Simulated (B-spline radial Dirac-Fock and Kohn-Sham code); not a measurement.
## X-ray lines that fill the 2p3/2 vacancy in Bk²⁺

System: berkelium as Bk²⁺, [Rn] 5f9, inside a Watson sphere of charge -2 and radius 2.7 Å (a model of the Madelung potential; inside it an electron's potential energy is raised by 10.7 eV).

These are calculated numbers from a B-spline atomic structure program; the model is independent-particle radiative and Coulomb Auger rates from relativistic LDA hole-state orbitals, with Dirac-Fock energies.

```tsv
line	multipole	energy (eV)	rate (s⁻¹)	share (%)
Lℓ	E1	12880.6	3.39e+14	4.88
L3-M2	E2	13287.0	4.49e+12	0.0645
L3-M3	E2	14449.5	4.11e+12	0.0591
Lα2	E1	15079.4	5.27e+14	7.57
Lα1	E1	15305.1	4.63e+15	66.5
Lβ6	E1	17679.5	8.79e+13	1.26
Lβ15	E1	18475.1	1.08e+14	1.55
Lβ2	E1	18531.7	9.94e+14	14.3
L3-N6	E2	18921.9	1.71e+12	0.0246
L3-N7	E2	18936.8	9.37e+12	0.135
Lβ7	E1	19029.5	2.36e+13	0.340
L3-O4	E1	19299.3	2.21e+13	0.318
Lβ5	E1	19311.0	2.04e+14	2.94
L3-P1	E1	19376.6	4.77e+12	0.0685
```

The listed lines hold 99.9 % of the radiative rate. The radiative width is 4.58 eV in the length form and 4.65 eV in the velocity form; the two differ because the transition energies are not eigenvalue differences of the potential that gave the orbitals.
